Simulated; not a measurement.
## Nudged elastic band run: C2H7AlN2O

The input (input.yaml):

```yaml
crystal:
  periodic: [false, false, false]
  atoms:
    - { symbol: C, position_ang: [0.159103, -2.160686, 0.288963] }
    - { symbol: Al, position_ang: [0.517509, -0.329995, -0.198612] }
    - { symbol: O, position_ang: [1.915897, 0.152629, -1.076949] }
    - { symbol: C, position_ang: [-0.697612, 1.137691, 0.168054] }
    - { symbol: "N", position_ang: [-2.006698, 1.159795, 0.493155] }
    - { symbol: "N", position_ang: [-0.051856, 2.456336, 0.232808] }
    - { symbol: H, position_ang: [-0.768909, -2.536076, -0.182336] }
    - { symbol: H, position_ang: [0.969188, -2.852563, -0.007569] }
    - { symbol: H, position_ang: [0.022773, -2.277182, 1.380524] }
    - { symbol: H, position_ang: [2.458777, -0.718524, -1.212427] }
    - { symbol: H, position_ang: [-2.295299, 0.109906, 0.533593] }
    - { symbol: H, position_ang: [0.593423, 2.606292, -0.599396] }
    - { symbol: H, position_ang: [-0.795996, 3.217677, 0.194892] }
basis:
  gaussian: { orbitals: STO-3G }
hamiltonian:
  xc: revpbe
neb:
  order_check: false
  images: 5
  f_tol: 0.05
  max_iterations: 60
  final_atoms:
    - { symbol: C, position_ang: [0.31506014, -1.93852871, 0.64050725] }
    - { symbol: Al, position_ang: [0.50991765, -0.34447044, -0.42928562] }
    - { symbol: O, position_ang: [1.51066649, -0.27989679, -1.82551855] }
    - { symbol: C, position_ang: [-0.40935954, 1.33874701, -0.14117397] }
    - { symbol: "N", position_ang: [-0.43060031, 2.44983951, -0.90620842] }
    - { symbol: "N", position_ang: [-1.05102315, 1.51949045, 1.17270992] }
    - { symbol: H, position_ang: [-0.74032006, -2.26422507, 0.70715448] }
    - { symbol: H, position_ang: [0.88854519, -2.79644874, 0.24255226] }
    - { symbol: H, position_ang: [0.65820264, -1.77983916, 1.68031252] }
    - { symbol: H, position_ang: [1.94181531, -1.2188214, -1.88763116] }
    - { symbol: H, position_ang: [0.19263899, 2.19992889, -1.76457641] }
    - { symbol: H, position_ang: [-1.68919662, 0.69696951, 1.39761701] }
    - { symbol: H, position_ang: [-1.67604673, 2.38255495, 1.12824068] }
  initial_path:
    images:
      - { positions_ang: [[0.159103, -2.160686, 0.288963], [0.517509, -0.329995, -0.198612], [1.915897, 0.152629, -1.076949], [-0.697612, 1.137691, 0.168054], [-2.006698, 1.159795, 0.493155], [-0.051856, 2.456336, 0.232808], [-0.768909, -2.536076, -0.182336], [0.969188, -2.852563, -0.007569], [0.022773, -2.277182, 1.380524], [2.458777, -0.718524, -1.212427], [-2.295299, 0.109906, 0.533593], [0.593423, 2.606292, -0.599396], [-0.795996, 3.217677, 0.194892]] }
      - { positions_ang: [[0.05602839, -2.17343691, 0.06791843], [0.56310453, -0.34084917, -0.17758706], [2.0963427, 0.04357127, -0.80227183], [-0.59936806, 1.16534836, 0.20101891], [-1.5741361, 1.26628782, 0.8482962], [-0.3563093, 2.32599925, -0.08281276], [-0.79766816, -2.39265382, -0.53605461], [0.85987592, -2.86526805, -0.19507866], [-0.23973798, -2.32276972, 1.1082318], [2.56683685, -0.58996302, -0.56725273], [-1.64266145, 0.37966536, 1.14514414], [0.14970559, 2.35673994, -0.97252095], [-1.06171294, 3.11262871, -0.02233087]] }
      - { positions_ang: [[-0.04704622, -2.18618783, -0.15312615], [0.60870007, -0.35170334, -0.15656213], [2.27678839, -0.06548646, -0.52759466], [-0.50112413, 1.19300572, 0.23398381], [-1.1415742, 1.37278064, 1.20343741], [-0.66076259, 2.19566249, -0.39843353], [-0.82642731, -2.24923164, -0.88977321], [0.75056384, -2.8779731, -0.38258832], [-0.50224895, -2.36835745, 0.8359396], [2.67489669, -0.46140204, 0.07792154], [-0.99002389, 0.64942471, 1.75669529], [-0.29401183, 2.10718787, -1.3456459], [-1.32742988, 3.00758041, -0.23955375]] }
      - { positions_ang: [[-0.15012083, -2.19893874, -0.37417072], [0.6542956, -0.36255751, -0.13553719], [2.45723409, -0.17454419, -0.25291749], [-0.40288019, 1.22066307, 0.26694872], [-0.70901229, 1.47927347, 1.55857861], [-0.96521589, 2.06532574, -0.71405429], [-0.85518647, -2.10580946, -1.24349182], [0.64125177, -2.89067815, -0.57009798], [-0.76475993, -2.41394517, 0.5636474], [2.78295654, -0.33284106, 0.72309581], [-0.33738634, 0.91918407, 2.36824643], [-0.73772924, 1.85763581, -1.71877085], [-1.59314682, 2.90253212, -0.45677662]] }
      - { positions_ang: [[0.00493949, -2.1121354, -0.03594473], [0.60616962, -0.35652849, -0.23345334], [2.14171156, -0.20966173, -0.77711785], [-0.40503998, 1.26002439, 0.13090782], [-0.6162083, 1.80279548, 0.73698293], [-0.99381831, 1.88338064, -0.08513289], [-0.81689766, -2.15861467, -0.59327639], [0.72368291, -2.85926834, -0.29921457], [-0.29043907, -2.2025765, 0.93586911], [2.50257613, -0.62816784, -0.14714651], [-0.16071123, 1.34609901, 0.99063882], [-1.05488503, 1.47074704, -0.6799749], [-1.62078012, 2.7292064, 0.07156248]] }
      - { positions_ang: [[0.15999982, -2.02533205, 0.30228126], [0.55804363, -0.35049946, -0.33136948], [1.82618902, -0.24477926, -1.3013182], [-0.40719976, 1.2993857, -0.00513307], [-0.5234043, 2.1263175, -0.08461274], [-1.02242073, 1.70143555, 0.54378852], [-0.77860886, -2.21141987, 0.05693905], [0.80611405, -2.82785854, -0.02833115], [0.18388179, -1.99120783, 1.30809081], [2.22219572, -0.92349462, -1.01738884], [0.01596388, 1.77301395, -0.3869688], [-1.37204082, 1.08385827, 0.35882106], [-1.64841343, 2.55588067, 0.59990158]] }
      - { positions_ang: [[0.31506014, -1.93852871, 0.64050725], [0.50991765, -0.34447044, -0.42928562], [1.51066649, -0.27989679, -1.82551855], [-0.40935954, 1.33874701, -0.14117397], [-0.43060031, 2.44983951, -0.90620842], [-1.05102315, 1.51949045, 1.17270992], [-0.74032006, -2.26422507, 0.70715448], [0.88854519, -2.79644874, 0.24255226], [0.65820264, -1.77983916, 1.68031252], [1.94181531, -1.2188214, -1.88763116], [0.19263899, 2.19992889, -1.76457641], [-1.68919662, 0.69696951, 1.39761701], [-1.67604673, 2.38255495, 1.12824068]] }
```

Launched with:

```bash
$ dft run input.yaml --threads 1 --pin off --max-ram 2048MiB --backend cpu --events-out ev --progress --plain --runs-dir out
```

Output, in part (warnings, iteration lines):

```
NEB end point (image 0): max|allowed force component| = 1.088e-2 eV/Å (the criterion of neb.relax_end_points is 1.000e-2)
NEB end point (image 6): max|allowed force component| = 6.590e-3 eV/Å (the criterion of neb.relax_end_points is 1.000e-2)
NEB iter   1: max|band force component| = 2.451e2 eV/Å  barrier→ = 113.3340 eV  barrier← = 113.3277 eV  Δτ_max = 0.2000 Å  (274 SCF iters)
NEB iter   2: max|band force component| = 1.066e2 eV/Å  barrier→ = 63.2072 eV  barrier← = 63.2009 eV  Δτ_max = 0.1963 Å  (185 SCF iters)
NEB iter   3: max|band force component| = 5.350e1 eV/Å  barrier→ = 35.0645 eV  barrier← = 35.0582 eV  Δτ_max = 0.1935 Å  (171 SCF iters)
NEB iter   4: max|band force component| = 2.550e1 eV/Å  barrier→ = 20.0576 eV  barrier← = 20.0513 eV  Δτ_max = 0.1944 Å  (164 SCF iters)
NEB iter   5: max|band force component| = 1.147e1 eV/Å  barrier→ = 12.0913 eV  barrier← = 12.0850 eV  Δτ_max = 0.2000 Å  (163 SCF iters)
NEB iter   6: max|band force component| = 5.097e0 eV/Å  barrier→ = 9.6981 eV  barrier← = 9.6918 eV  Δτ_max = 0.2000 Å  (158 SCF iters)
NEB iter   7: max|band force component| = 4.586e0 eV/Å  barrier→ = 7.9703 eV  barrier← = 7.9640 eV  Δτ_max = 0.1980 Å  (147 SCF iters)
NEB iter   8: max|band force component| = 6.046e0 eV/Å  barrier→ = 6.8596 eV  barrier← = 6.8533 eV  Δτ_max = 0.1001 Å  (161 SCF iters)
NEB iter   9: max|band force component| = 6.145e0 eV/Å  barrier→ = 6.0750 eV  barrier← = 6.0687 eV  Δτ_max = 0.1013 Å  (148 SCF iters)
NEB iter  10: max|band force component| = 4.780e0 eV/Å  barrier→ = 5.3795 eV  barrier← = 5.3732 eV  Δτ_max = 0.1972 Å  (145 SCF iters)
NEB iter  11: max|band force component| = 2.713e0 eV/Å  barrier→ = 4.6474 eV  barrier← = 4.6411 eV  Δτ_max = 0.1941 Å  (147 SCF iters)
NEB iter  12: max|band force component| = 2.284e0 eV/Å  barrier→ = 3.9964 eV  barrier← = 3.9900 eV  Δτ_max = 0.1981 Å  (143 SCF iters)
NEB iter  13: max|band force component| = 1.923e0 eV/Å  barrier→ = 3.6225 eV  barrier← = 3.6162 eV  Δτ_max = 0.2000 Å  (144 SCF iters)
NEB iter  14: max|band force component| = 9.286e-1 eV/Å  barrier→ = 3.6072 eV  barrier← = 3.6009 eV  Δτ_max = 0.1996 Å  (138 SCF iters)
NEB iter  15: max|band force component| = 5.265e-1 eV/Å  barrier→ = 3.6388 eV  barrier← = 3.6325 eV  Δτ_max = 0.1991 Å  (143 SCF iters)
NEB iter  16: max|band force component| = 8.708e-1 eV/Å  barrier→ = 3.4874 eV  barrier← = 3.4811 eV  CI = image 4  Δτ_max = 0.1972 Å  (142 SCF iters)
NEB iter  17: max|band force component| = 9.228e-1 eV/Å  barrier→ = 3.2751 eV  barrier← = 3.2688 eV  CI = image 4  Δτ_max = 0.1972 Å  (139 SCF iters)
NEB iter  18: max|band force component| = 1.089e0 eV/Å  barrier→ = 3.1502 eV  barrier← = 3.1439 eV  CI = image 4  Δτ_max = 0.1002 Å  (144 SCF iters)
NEB iter  19: max|band force component| = 1.060e0 eV/Å  barrier→ = 3.1208 eV  barrier← = 3.1145 eV  CI = image 4  Δτ_max = 0.1990 Å  (128 SCF iters)
NEB iter  20: max|band force component| = 1.293e0 eV/Å  barrier→ = 3.1084 eV  barrier← = 3.1021 eV  CI = image 4  Δτ_max = 0.2000 Å  (141 SCF iters)
NEB iter  21: max|band force component| = 1.638e0 eV/Å  barrier→ = 3.1647 eV  barrier← = 3.1584 eV  CI = image 4  Δτ_max = 0.1985 Å  (139 SCF iters)
NEB iter  22: max|band force component| = 1.398e0 eV/Å  barrier→ = 3.1061 eV  barrier← = 3.0998 eV  CI = image 4  Δτ_max = 0.1987 Å  (140 SCF iters)
NEB iter  23: max|band force component| = 1.149e0 eV/Å  barrier→ = 3.0608 eV  barrier← = 3.0545 eV  CI = image 4  Δτ_max = 0.1997 Å  (139 SCF iters)
NEB iter  24: max|band force component| = 1.079e0 eV/Å  barrier→ = 3.0730 eV  barrier← = 3.0667 eV  CI = image 4  Δτ_max = 0.2000 Å  (137 SCF iters)
NEB iter  25: max|band force component| = 1.153e0 eV/Å  barrier→ = 3.1287 eV  barrier← = 3.1224 eV  CI = image 4  Δτ_max = 0.1965 Å  (137 SCF iters)
NEB iter  26: max|band force component| = 1.507e0 eV/Å  barrier→ = 3.2851 eV  barrier← = 3.2788 eV  CI = image 4  Δτ_max = 0.1955 Å  (147 SCF iters)
NEB iter  27: max|band force component| = 2.058e0 eV/Å  barrier→ = 3.6506 eV  barrier← = 3.6443 eV  CI = image 4  Δτ_max = 0.1986 Å  (147 SCF iters)
NEB iter  28: max|band force component| = 2.173e0 eV/Å  barrier→ = 3.7859 eV  barrier← = 3.7796 eV  CI = image 4  Δτ_max = 0.1973 Å  (137 SCF iters)
NEB iter  29: max|band force component| = 2.330e0 eV/Å  barrier→ = 3.7702 eV  barrier← = 3.7639 eV  CI = image 4  Δτ_max = 0.1971 Å  (138 SCF iters)
NEB iter  30: max|band force component| = 2.411e0 eV/Å  barrier→ = 3.7316 eV  barrier← = 3.7253 eV  CI = image 4  Δτ_max = 0.1972 Å  (139 SCF iters)
NEB iter  31: max|band force component| = 2.414e0 eV/Å  barrier→ = 3.7206 eV  barrier← = 3.7143 eV  CI = image 4  Δτ_max = 0.2000 Å  (139 SCF iters)
NEB iter  32: max|band force component| = 2.390e0 eV/Å  barrier→ = 3.8072 eV  barrier← = 3.8009 eV  CI = image 4  Δτ_max = 0.1975 Å  (138 SCF iters)
NEB iter  33: max|band force component| = 2.765e0 eV/Å  barrier→ = 4.0540 eV  barrier← = 4.0477 eV  CI = image 4  Δτ_max = 0.2000 Å  (148 SCF iters)
NEB iter  34: max|band force component| = 2.928e0 eV/Å  barrier→ = 4.2425 eV  barrier← = 4.2362 eV  CI = image 4  Δτ_max = 0.1963 Å  (121 SCF iters)
NEB iter  35: max|band force component| = 2.870e0 eV/Å  barrier→ = 4.3035 eV  barrier← = 4.2972 eV  CI = image 4  Δτ_max = 0.1942 Å  (142 SCF iters)
NEB iter  36: max|band force component| = 2.647e0 eV/Å  barrier→ = 4.2651 eV  barrier← = 4.2588 eV  CI = image 4  Δτ_max = 0.1950 Å  (146 SCF iters)
NEB iter  37: max|band force component| = 2.647e0 eV/Å  barrier→ = 4.4317 eV  barrier← = 4.4254 eV  CI = image 4  Δτ_max = 0.2000 Å  (143 SCF iters)
NEB iter  38: max|band force component| = 3.346e0 eV/Å  barrier→ = 4.8536 eV  barrier← = 4.8473 eV  CI = image 4  Δτ_max = 0.1996 Å  (124 SCF iters)
NEB iter  39: max|band force component| = 3.346e0 eV/Å  barrier→ = 5.1554 eV  barrier← = 5.1491 eV  CI = image 4  Δτ_max = 0.1975 Å  (141 SCF iters)
NEB iter  40: max|band force component| = 3.333e0 eV/Å  barrier→ = 5.1816 eV  barrier← = 5.1753 eV  CI = image 4  Δτ_max = 0.1996 Å  (141 SCF iters)
NEB iter  41: max|band force component| = 3.293e0 eV/Å  barrier→ = 5.3429 eV  barrier← = 5.3366 eV  CI = image 4  Δτ_max = 0.1983 Å  (142 SCF iters)
NEB iter  42: max|band force component| = 3.052e0 eV/Å  barrier→ = 5.5880 eV  barrier← = 5.5817 eV  CI = image 4  Δτ_max = 0.1990 Å  (148 SCF iters)
NEB iter  43: max|band force component| = 3.023e0 eV/Å  barrier→ = 5.6849 eV  barrier← = 5.6786 eV  CI = image 4  Δτ_max = 0.1984 Å  (143 SCF iters)
NEB iter  44: max|band force component| = 2.627e0 eV/Å  barrier→ = 5.5110 eV  barrier← = 5.5047 eV  CI = image 4  Δτ_max = 0.1971 Å  (141 SCF iters)
NEB iter  45: max|band force component| = 2.569e0 eV/Å  barrier→ = 5.1985 eV  barrier← = 5.1922 eV  CI = image 4  Δτ_max = 0.2000 Å  (148 SCF iters)
NEB iter  46: max|band force component| = 2.079e0 eV/Å  barrier→ = 4.7658 eV  barrier← = 4.7595 eV  CI = image 4  Δτ_max = 0.1993 Å  (147 SCF iters)
NEB iter  47: max|band force component| = 1.689e0 eV/Å  barrier→ = 4.6146 eV  barrier← = 4.6083 eV  CI = image 4  Δτ_max = 0.1450 Å  (136 SCF iters)
NEB iter  48: max|band force component| = 2.556e0 eV/Å  barrier→ = 4.4364 eV  barrier← = 4.4301 eV  CI = image 4  Δτ_max = 0.0722 Å  (136 SCF iters)
NEB iter  49: max|band force component| = 2.831e0 eV/Å  barrier→ = 4.3680 eV  barrier← = 4.3617 eV  CI = image 4  Δτ_max = 0.1418 Å  (122 SCF iters)
NEB iter  50: max|band force component| = 3.037e0 eV/Å  barrier→ = 4.2429 eV  barrier← = 4.2366 eV  CI = image 4  Δτ_max = 0.1931 Å  (129 SCF iters)
NEB iter  51: max|band force component| = 3.489e0 eV/Å  barrier→ = 3.9185 eV  barrier← = 3.9122 eV  CI = image 4  Δτ_max = 0.2000 Å  (132 SCF iters)
NEB iter  52: max|band force component| = 3.451e0 eV/Å  barrier→ = 3.5563 eV  barrier← = 3.5500 eV  CI = image 4  Δτ_max = 0.1966 Å  (134 SCF iters)
NEB iter  53: max|band force component| = 3.098e0 eV/Å  barrier→ = 2.7368 eV  barrier← = 2.7305 eV  CI = image 4  Δτ_max = 0.1006 Å  (147 SCF iters)
NEB iter  54: max|band force component| = 3.538e0 eV/Å  barrier→ = 2.2150 eV  barrier← = 2.2087 eV  CI = image 4  Δτ_max = 0.2000 Å  (142 SCF iters)
NEB iter  55: max|band force component| = 2.821e0 eV/Å  barrier→ = 1.4447 eV  barrier← = 1.4384 eV  CI = image 4  Δτ_max = 0.1996 Å  (139 SCF iters)
NEB iter  56: max|band force component| = 2.553e0 eV/Å  barrier→ = 1.0252 eV  barrier← = 1.0189 eV  CI = image 4  Δτ_max = 0.2000 Å  (143 SCF iters)
NEB iter  57: max|band force component| = 2.679e0 eV/Å  barrier→ = 1.1035 eV  barrier← = 1.0972 eV  CI = image 4  Δτ_max = 0.2000 Å  (139 SCF iters)
NEB iter  58: max|band force component| = 1.293e0 eV/Å  barrier→ = 0.8153 eV  barrier← = 0.8090 eV  CI = image 4  Δτ_max = 0.2000 Å  (140 SCF iters)
NEB iter  59: max|band force component| = 1.675e0 eV/Å  barrier→ = 1.0062 eV  barrier← = 0.9999 eV  CI = image 4  Δτ_max = 0.2000 Å  (144 SCF iters)
NEB iter  60: max|band force component| = 2.261e0 eV/Å  barrier→ = 0.9533 eV  barrier← = 0.9470 eV  CI = image 4  Δτ_max = 0.1994 Å  (144 SCF iters)
Error: NEB band did not converge after 60 iterations: max|band force component| = 2.26e0 eV/Å (threshold 5.0e-2); raise `neb.max_iterations` in a new run, which can start from the last band evaluated (`neb.initial_path`, with `crystal.atoms` and `neb.final_atoms` set to its first and last images), …
```

It did not converge within its limit. The band didn't meet its force threshold, so its energies are provisional: the largest band force was still 2.26 eV/Å, and over the last iterations the top moved between 0.82 and 1.01 eV. Neighbouring images lie up to 4.0 Å apart, so the band is torn or far too coarse. Limits of this set-up: minimal basis.

Final band (atoms are numbered from 1 in the order of the input):

```csv
image,path coordinate (Å),energy (kJ/mol),dihedral C1–Al2–C4–N5 (°)
0,0.00,0.0,-17
1,3.48,8.3,53
2,6.95,4.5,129
3,10.43,19.7,108
4,13.93,92.0,-6
5,17.95,53.9,-179
6,21.97,0.6,-173
```

Time of the run: 19 min on 1 CPU thread of a shared host.
